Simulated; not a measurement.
A set of 12 reactions (ligand exchange), with CCSD(T)/CBS values in kJ/mol:

| reaction | ΔE |
| --- | --- |
| `C[SiH](Cl)Br` + H₂S → `C[SiH](S)Cl` + HBr | 37.6 |
| `C[N]([GeH3])BF` + `B[SiH2]O` → `B[SiH2]OBF` + `C[NH][GeH3]` | -7.1 |
| `SBCl` + `O[SiH2]F` → `F[SiH2]OBS` + HCl | -32.3 |
| `O=C=NP` + CH₃NH₂ → `CNP` + `N=C=O` | 11.2 |
| `[AlH2][SiH2][SiH3]` + `OC(F)F` → `FC(F)O[SiH3]` + `[AlH2][SiH3]` | -67.7 |
| `C[SiH2][O][GeH3]` + `BN[SiH3]` → `BN([SiH3])[SiH2]C` + `[OH][GeH3]` | 61.2 |
| `[CH3][Zn][N]([SiH3])[SiH3]` + H–F → `[CH3][Zn][F]` + `[SiH3]N[SiH3]` | -33.9 |
| `CO[Si]([SiH3])(Cl)Cl` + H₂S → `CO[Si](S)(Cl)Cl` + SiH₄ | -55.8 |
| `BBCl` + CH₃NH₂ → `CNBCl` + BH₃ | -155.6 |
| `C[SiH2][O][GeH3]` + `N[SiH](O)O` → `O[SiH](O)[NH][GeH3]` + `C[SiH2]O` | 26.7 |
| `BC#CF` + H₂Te → `B[TeH]` + `C#CF` | -22.1 |
| `CC(C)[SiH3]` + `[NH2][Cd][OH]` → `[NH2][Cd][O][SiH3]` + `CCC` | -120.9 |

Program: an electronic-structure code. Geometries: PBE0-D4/def2-TZVP. ΔE: electronic, gas phase. CBS: MP2 limit from def2 TZ/QZ plus the TZ coupled-cluster correction, frozen cores. This one scheme is used for every species. DFT in def2-TZVPP. B3LYP here is the variant with VWN-RPA as its local correlation; programs differ in this. Elements past krypton have def2 core potentials. For Br, Cd, Ge, Te outer-core shells are correlated without core-valence functions, which leaves a few kJ/mol of doubt a bond. Scalar relativity is left out up to krypton. One conformer a species, not always the lowest.

(1) Give the mean, mean absolute and largest difference (level minus CCSD(T)/CBS, kJ/mol) for: PBE-D4, r2SCAN-D4, PBE0-D4, ωB97X-V, ωB97M-V, B2PLYP, PBE, PBE0, B3LYP, HF/def2-TZVPP, CCSD/def2-TZVPP, CCSD(T)/def2-TZVPP, MP2/CBS(def2), CCSD/CBS(def2). (An estimate is asked.)

The largest T1 diagnostic in the set is 0.018, for `N=C=O` (customary mark 0.02).

CCSD(T)/CBS is a level of theory with its own doubt, and the functionals carry their triple-zeta basis error, so these figures describe this set and don't rank the functionals.

## Answers

(1) Computed: 
| level | mean | mean absolute | largest |
| --- | --- | --- | --- |
| PBE-D4 | 4.8 | 8.2 | 24.9 |
| r2SCAN-D4 | 1.5 | 3.4 | 11.4 |
| PBE0-D4 | 3.2 | 5.0 | 19.1 |
| ωB97X-V | -0.2 | 3.1 | -12.2 |
| ωB97M-V | -0.8 | 2.8 | 10.3 |
| B2PLYP | -0.7 | 4.9 | -12.2 |
| PBE | 5.0 | 8.3 | 23.8 |
| PBE0 | 3.3 | 5.6 | 18.0 |
| B3LYP | 0.3 | 7.2 | -23.2 |
| HF/def2-TZVPP | -4.8 | 15.4 | -37.4 |
| CCSD/def2-TZVPP | -0.6 | 2.7 | -9.0 |
| CCSD(T)/def2-TZVPP | 0.0 | 1.7 | -4.5 |
| MP2/CBS(def2) | -1.0 | 3.6 | -9.4 |
| CCSD/CBS(def2) | -0.6 | 2.4 | -5.3 |

Wall times of runs on species here (2 to 15 atoms): PBE-D4/def2-TZVPP single point (45 runs), 0.2 to 15 s each on 2 to 4 threads, plus one NVIDIA H100 GPU for 4 of the runs; wB97X-V/def2-TZVPP single point (45 runs), 0.4 to 40 s each on 2 to 4 threads, plus one NVIDIA H100 GPU for 4 of the runs; wB97M-V/def2-TZVPP single point (45 runs), 0.55 to 52 s each on 2 to 4 threads, plus one NVIDIA H100 GPU for 4 of the runs; PBE0-D4/def2-TZVP vibrational analysis (41 runs), 1.2 s to 3.5 min each on 2 to 4 threads, plus one NVIDIA H100 GPU for 2 of the runs. They ran on various AMD EPYC, Arm Neoverse and Intel Xeon processors (where recorded). Some hosts and some GPUs were shared, and the program was a development build.
